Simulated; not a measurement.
Reactions of CH$_{7}$AlSSi, SMILES `[CH3][AlH][S][SiH3]`.

Computed with an electronic-structure code on PBE0-D4/def2-TZVP structures; ΔE is electronic, products minus reactants. CBS: MP2 limit from def2 TZ/QZ plus the TZ coupled-cluster correction, frozen cores. This one scheme is used for every species, atoms too. DFT in def2-TZVPP. No spin–orbit coupling; open shells (•) take unrestricted orbitals. Spin–orbit coupling would lower the free atoms: a little for Al, C, S, Si. Elements past krypton have def2 core potentials. Bonds to Te are less sure, by a few kJ/mol each and by 10 to 20 or more in all where they break to atoms, as the def2 sets lack core-valence functions. One conformer a species, not always the lowest.

```tsv
reaction	ωB97M-V (kJ/mol)	ωB97X-V (kJ/mol)	MP2/CBS(def2) (kJ/mol)	HF/CBS(def2) (kJ/mol)
`[CH3][AlH][S][SiH3]` + `C=C` → `C=[CH][AlH][CH3]` + `[SiH3]S`	122	121	129	120
`[CH3][AlH][S][SiH3]` + `FC1BO1` → `FC1([SiH3])BO1` + `[CH3][AlH][SH]`	73	73	82	77
`[CH3][AlH][S][SiH3]` + `OB(O)[TeH]` → `C[Te]B(O)O` + `[AlH2][S][SiH3]`	39	35	30	31
`[CH3][AlH][S][SiH3]` → `[AlH2][S][SiH3]` + `[CH2]` (triplet)	486	490	498	326
`[CH3][AlH][S][SiH3]` + `C[SiH2]N` → `[CH3][AlH][NH][SiH2]C` + `[SiH3]S`	19	20	24	15
`[CH3][AlH][S][SiH3]` + `CSCS` → `[SiH3]CSCS` + `[CH3][AlH][SH]`	73	74	78	76
`[CH3][AlH][S][SiH3]` + `CB(C)N` → `CB(C)N[SiH3]` + `[CH3][AlH][SH]`	22	22	26	13
`[CH3][AlH][S][SiH3]` + `[OH][Al]([OH])[O][SiH3]` → `[OH][Al]([O][SiH3])[O][SiH3]` + `[CH3][AlH][SH]`	-46	-47	-41	-76
`[CH3][AlH][S][SiH3]` → Al• + C• + 7 H• + S• + Si•	3542	3552	3542	2697
`[CH3][AlH][S][SiH3]` + `OC[TeH]` → `[SiH3]OC[TeH]` + `[CH3][AlH][SH]`	-24	-24	-22	-38
```

(1) Give the CCSD(T)/CBS values in the same order. (An estimate is asked.)

Largest T1 diagnostic: 0.018, for Al•.

Answers

(1) The calculation gave: 125, 75, 32, 483, 20, 74, 22, -46, 3536, -24 kJ/mol.

Wall-clock times of runs on species here (3 to 15 atoms): PBE0-D4/def2-TZVPP single point (21 runs), 0.5 to 5.5 s each on 2 to 8 threads; B97M-V/def2-TZVPP single point (18 runs), 1.1 to 16 s each on 2 to 8 threads; PBE0-D4/def2-TZVP relaxation (21 runs), 2.4 s to 3.1 min each on 2 to 8 threads, plus one NVIDIA H100 GPU for one of the runs; PBE0-D4/def2-TZVP vibrational analysis (18 runs), 1.9 s to 4.8 min each on 2 to 8 threads. They ran on various AMD EPYC, Arm Neoverse and Intel Xeon processors (where recorded). Some hosts and some GPUs were shared, so the times are rough. The program was a development build.
